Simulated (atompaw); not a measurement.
**Plane-wave convergence, PAW (atompaw) potential for chlorine**

atompaw 4.2.0.5 input, output lines left out:

```
Cl 17
LDA-PW scalarrelativistic loggrid 1500 logderivrange -4 5 226
3 3 0 0 0 0
3 1 5
0 0 0
c
c
v
c
v
2
1.75 1.35 1.65 1.45
y
-0.2
n
y
3.3
n
y
0.3
y
2.5
n
custom polynom2 7 10 vanderbiltortho gaussian
3 0.5 troulliermartins
1.75
1.75
1.75
1.75
1.75
1.75
```

The pseudo-atom Hamiltonian at the reference potential is diagonalised in spherical Bessel functions j_l(qr) that vanish at 20 bohr, with q² up to the cutoff. All-electron valence levels (Ry): 3s -1.5209, 3p -0.6396.

**Question.** How do the lowest levels (Ry) of each channel move with the cutoff, and are there ghosts?

**Answer.**

```
cutoff (Ry)     s #1     p #1    p #2    d #1    f #1    f #2  Σ f·Δε (mRy)
          8  -1.5195  -0.5681  0.0374  0.0753  0.1191  0.2570         359.8
         10  -1.5207  -0.6066  0.0367  0.0753  0.1191  0.2570         165.0
         12  -1.5208  -0.6266  0.0363  0.0752  0.1191  0.2570          64.7
         15  -1.5208  -0.6373  0.0361  0.0752  0.1191  0.2570          11.2
         18  -1.5209  -0.6391  0.0361  0.0751  0.1191  0.2570           2.5
         21  -1.5209  -0.6395  0.0360  0.0751  0.1191  0.2570           0.4
         25  -1.5209  -0.6395  0.0360  0.0751  0.1191  0.2570           0.1
         30  -1.5209  -0.6395  0.0360  0.0751  0.1191  0.2570           0.1
        400  -1.5209  -0.6396  0.0360  0.0751  0.1191  0.2570           0.0
```

Result: no extra level below or beside the all-electron valence levels (s, p, d, f tested); 10 mRy is reached at 18 Ry and 1 mRy at 21 Ry.

Time and hardware: the atompaw run behind this took 1.1 s of wall time on one thread (processor not recorded).
